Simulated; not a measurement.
**Question.** Predict a relaxed structure of Ru(C5H4Me)(CO)2(SH) (C8H8O2RuS), charge 0, singlet, at PBE-D4/def2-SVP.

**Answer.** 
```xyz
20

Ru    0.225    0.939    0.077
C    -0.288   -1.335   -0.076
C    -1.404   -1.936   -0.870
C     1.054   -1.098   -0.542
C     1.823   -0.557    0.554
C     0.955   -0.440    1.688
C    -0.352   -0.918    1.295
H    -2.390   -1.633   -0.471
H    -1.339   -3.043   -0.830
H    -1.354   -1.629   -1.933
H     1.426   -1.318   -1.550
H     2.889   -0.301    0.529
H     1.239   -0.085    2.686
H    -1.241   -0.970    1.934
C     1.280    2.137   -0.865
O     1.970    2.863   -1.458
C    -0.457    2.299    1.141
O    -0.887    3.126    1.838
S    -1.572    1.271   -1.509
H    -1.577    2.628   -1.635
```
The metal has 8 neighbours: C 2.34 Å, C 2.29 Å, C 2.24 Å, C 2.24 Å, C 2.29 Å, C 1.85 Å, C 1.86 Å, S 2.42 Å. This is one stationary point.

In the def2 sets Ru takes a core potential; there is no spin–orbit coupling.

Run time: the PBE-D4/def2-SVP relaxation behind this (20 atoms in its input) took 15 s on one NVIDIA H100 GPU, with 2 threads of AMD EPYC 7R13. The host and GPU were shared with other jobs. The program was a development build.
